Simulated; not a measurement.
Reactions of `C[Si](N)(N)[SiH3]`.

Program: an electronic-structure code. Geometries: PBE0-D4/def2-TZVP. ΔE: electronic, gas phase. CCSD(T)/CBS is the MP2 limit (def2-TZVPP, def2-QZVPP) plus CCSD(T) − MP2 in def2-TZVPP, frozen cores. This one scheme is used for every species. Each species was taken in one conformer, which may not be the lowest.

| reaction | HF/CBS(def2) (eV) | CCSD(T)/CBS(def2) (eV) |
| --- | --- | --- |
| `C[Si](N)(N)[SiH3]` + `C#CC=C` → `C#C/C=C\[SiH3]` + `C[SiH](N)N` | -0.15 | -0.06 |
| `C[Si](N)(N)[SiH3]` + H₂O → `N[Si](N)(O)[SiH3]` + CH₄ | -1.41 | -1.21 |
| `C[Si](N)(N)[SiH3]` + `COB(N)S` → `NB(S)O[SiH3]` + `C[Si](C)(N)N` | -2.24 | -2.07 |
| `C[Si](N)(N)[SiH3]` + SiH₄ → `N[Si](N)([SiH3])[SiH3]` + CH₄ | 0.16 | 0.04 |
| `C[Si](N)(N)[SiH3]` → `N[SiH2]C[SiH2]N` | -0.05 | 0.00 |
| `C[Si](N)(N)[SiH3]` + H₂ → `C[SiH](N)N` + SiH₄ | -0.67 | -0.29 |
| `C[Si](N)(N)[SiH3]` + H₂S → `C[Si](N)(N)S` + SiH₄ | -0.96 | -0.86 |
| `C[Si](N)(N)[SiH3]` + NH₃ → `C[Si](N)(N)N` + SiH₄ | -1.01 | -0.80 |
| `C[Si](N)(N)[SiH3]` + `OCB(O)O` → `N[Si](N)(O)[SiH3]` + `CB(O)CO` | 0.31 | 0.33 |
| `C[Si](N)(N)[SiH3]` → `N[SiH3]` + `C[Si]N` | 1.55 | 1.80 |

Largest T1 diagnostic: 0.013, for `C[Si]N`.

Wall-clock times of runs on species here: PBE0-D4/def2-TZVP vibrational analysis (15 runs), 0.15 s to 4.3 min each. They ran on 2 to 4 threads of various AMD EPYC, Arm Neoverse and Intel Xeon processors (where recorded), plus one NVIDIA H100 GPU for one of the runs. Some shared hosts and GPUs; development build.
